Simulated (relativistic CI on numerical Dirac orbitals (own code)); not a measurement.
**Cn66+: sensitivity of the levels to the model**

Base calculation: Dirac-Coulomb-Breit CI, separate exchange-only KLI orbitals for each configuration, model QED (radiative potential, 1s self-energy scaled to tabulated hydrogen-like ionisation energies up to Z = 110 and extrapolated), unscaled Slater integrals.

Configurations in the expansion (outside the closed core [Ar] 3d10): 4s2 4p6 4d10, 4s2 4p6 4d9 4f, 4s2 4p5 4d10 4f, 4s 4p6 4d10 4f, 4s2 4p6 4d9 5s, 4s2 4p6 4d9 5p, 4s2 4p6 4d9 5d, 4s2 4p5 4d10 5s, 4s2 4p6 4d9 5f, 4s2 4p5 4d10 5p, 4s2 4p6 4d9 5g, 4s2 4p6 4d9 6s, 4s2 4p5 4d10 5d, 4s2 4p6 4d9 6p, 4s 4p6 4d10 5s, 4s2 4p5 4d10 5f, 4s2 4p6 4d9 6d, 4p6 4d10 4f2, 4p6 4d9 4f3, 4p5 4d10 4f3, 4p6 4d9 4f2 5s, 4p6 4d9 4f2 5p, 4p6 4d9 4f2 5d. Double excitations out of closed p, d and f shells are left out; levels of such configurations are missing from the list, as are those of other unlisted configurations, and high levels can miss mixing partners. These lack a partner that the ground configuration has and come out too high: 4s2 4p5 4d10 5s, 4s2 4p6 4d9 5f, 4s2 4p5 4d10 5p, 4s2 4p6 4d9 5g, 4s2 4p6 4d9 6s.

Variants: (1) P86 correlation estimate; (2) Breit term removed. Shifts of the energy above 4s2 4p6 4d10 1S_0, in eV, for the lowest level and the first level of each name with at least 55 % of one term (blank where a level changes its place among those of its configuration and J or its character, or is not in the variant):

| Level | Base | Δ(1) | Δ(2) |
| --- | --- | --- | --- |
| 4s2 4p6 4d10 1S_0 | 0.00 | 0.00 | 0.00 |
| 4s2 4p6 4d9 4f 3P°_0 | 376.68 | +2.59 | +0.68 |
| 4s2 4p6 4d9 4f 3P°_1 | 383.77 | +2.59 | +1.06 |
| 4s2 4p6 4d9 4f 3H°_6 | 432.67 | +2.59 | +3.17 |
| 4s2 4p6 4d9 4f 3F°_4 | 442.21 | +2.59 | +2.68 |
| 4s2 4p6 4d9 4f 3G°_5 | 445.30 | +2.59 | +2.77 |
| 4s2 4p6 4d9 4f 3H°_4 | 536.68 | +2.59 | +3.86 |
| 4s2 4p6 4d9 4f 3G°_3 | 550.30 | +2.59 | +3.46 |
| 4s2 4p6 4d9 4f 1P°_1 | 591.00 | +2.59 | +3.27 |
| 4s2 4p5 4d10 4f 3D_1 | 895.40 | +2.80 | +4.46 |
| 4s2 4p5 4d10 4f 3G_5 | 947.11 | +2.80 | +6.37 |
| 4s2 4p5 4d10 4f 3F_4 | 959.09 | +2.80 | +6.08 |
| 4s2 4p5 4d10 4f 1D_2 | 960.34 | +2.80 | +5.85 |
| 4s2 4p6 4d9 5s 3D_3 | 1234.67 | +1.81 | -0.75 |

At this charge energies of transitions that change n are usually good to better than 1 %, and those within a shell (Δn = 0) to a few per cent.

Ionisation energy from the two ground configurations alone: base 4848.88 eV; P86 correlation estimate 4851.38 eV; Breit term removed 4853.06 eV.

LS names give the leading component of a level, which can be under half, so a name can repeat, a term be missing and a line seem to break the LS rules.

Cost: 3 timed runs behind this took 2.3 to 4.3 s of wall time each, on one thread of Intel Xeon Platinum 8375C (Ice Lake). The hosts were shared with other jobs.
